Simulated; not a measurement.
Program: an electronic-structure code. Geometries: PBE0-D4/def2-TZVP. ΔE: electronic, gas phase. CBS: MP2 limit from def2 TZ/QZ plus the TZ coupled-cluster correction, frozen cores. For Ge outer-core shells are correlated without core-valence functions, which leaves a few kJ/mol of doubt a bond. Scalar relativity is left out up to krypton. Each species was taken in one conformer, which may not be the lowest.

Consider the redistribution: `F[SiH2][AlH][GeH3]` + `C[CH2][AlH][CH3]` → `[CH3][AlH][CH2][SiH2]F` + `[CH3][AlH][GeH3]`.

`F[SiH2][AlH][GeH3]`:

Cartesian coordinates in Å:
```
F -1.370 -1.579 -2.803
Si -1.308 -1.133 -1.255
Al 0.666 0.251 -0.738
Ge 0.979 1.017 1.602
H -2.576 -0.406 -0.956
H -1.328 -2.382 -0.438
H 1.730 0.651 -1.847
H -0.217 0.685 2.514
H 1.203 2.541 1.684
H 2.221 0.355 2.236
```

`C[CH2][AlH][CH3]`:

Cartesian coordinates in Å:
```
C 1.014 1.478 -0.005
C 0.771 0.395 -1.055
Al -0.457 -1.055 -0.566
C -1.340 -1.143 1.175
H 0.087 1.985 0.275
H 1.432 1.061 0.916
H 1.709 2.248 -0.354
H 0.394 0.844 -1.985
H 1.722 -0.067 -1.353
H -0.740 -2.206 -1.636
H -1.091 -0.306 1.832
H -1.074 -2.069 1.698
H -2.429 -1.166 1.058
```

`[CH3][AlH][CH2][SiH2]F`:

Cartesian coordinates in Å:
```
C -1.419 -0.717 1.705
Al -0.361 0.749 0.978
C 0.073 0.820 -0.932
Si 1.430 -0.285 -1.492
F 1.679 -0.168 -3.074
H -2.272 -0.346 2.283
H -1.799 -1.396 0.938
H -0.815 -1.310 2.401
H 0.169 1.914 1.920
H 0.328 1.852 -1.197
H -0.834 0.534 -1.482
H 2.716 0.063 -0.833
H 1.105 -1.710 -1.217
```

`[CH3][AlH][GeH3]`:

```xyz
10

C    -1.728    0.869   -0.175
Al   -0.439   -0.276    0.739
Ge    1.819   -0.650   -0.221
H    -1.965    0.460   -1.164
H    -2.664    0.987    0.375
H    -1.307    1.864   -0.353
H    -0.804   -0.998    2.109
H     2.939   -0.209    0.746
H     2.069    0.098   -1.546
H     2.080   -2.145   -0.509
```

| species | CCSD(T)/CBS(def2) energy (Eh) |
| --- | --- |
| `F[SiH2][AlH][GeH3]` | -2710.64357 |
| `C[CH2][AlH][CH3]` | -361.58986 |
| `[CH3][AlH][CH2][SiH2]F` | -711.88648 |
| `[CH3][AlH][GeH3]` | -2360.38260 |

(1) Work out ΔE.

Largest T1 diagnostic among the species: 0.012.

## Answers

(1) ΔE = (-711.88648) + (-2360.38260) − (-2710.64357) − (-361.58986) = -0.03565 Eh = -0.97 eV.

In def2-TZVPP, CCSD(T) changes the Hartree–Fock value by −0.04 eV (the triples alone add −0.01 eV) and MP2 changes it by −0.15 eV. From PBE to PBE0 (25 % exact exchange), in def2-TZVPP and without D4, ΔE moves by −0.05 eV.

Wall times of runs on species here (10 to 13 atoms): PBE0-D4/def2-TZVPP single point (4 runs), 2 to 4.2 s each; PBE0-D4/def2-TZVP relaxation (4 runs), 15 to 76 s each; CCSD(T)/def2-TZVPP single point (4 runs), 45 s to 4.6 min each; PBE0-D4/def2-TZVP vibrational analysis (2 runs), 2 min each. They ran on 2 to 4 threads of Arm Neoverse V1 or Intel Xeon at 2.8 GHz (where recorded). Some hosts were shared, and the program was a development build.
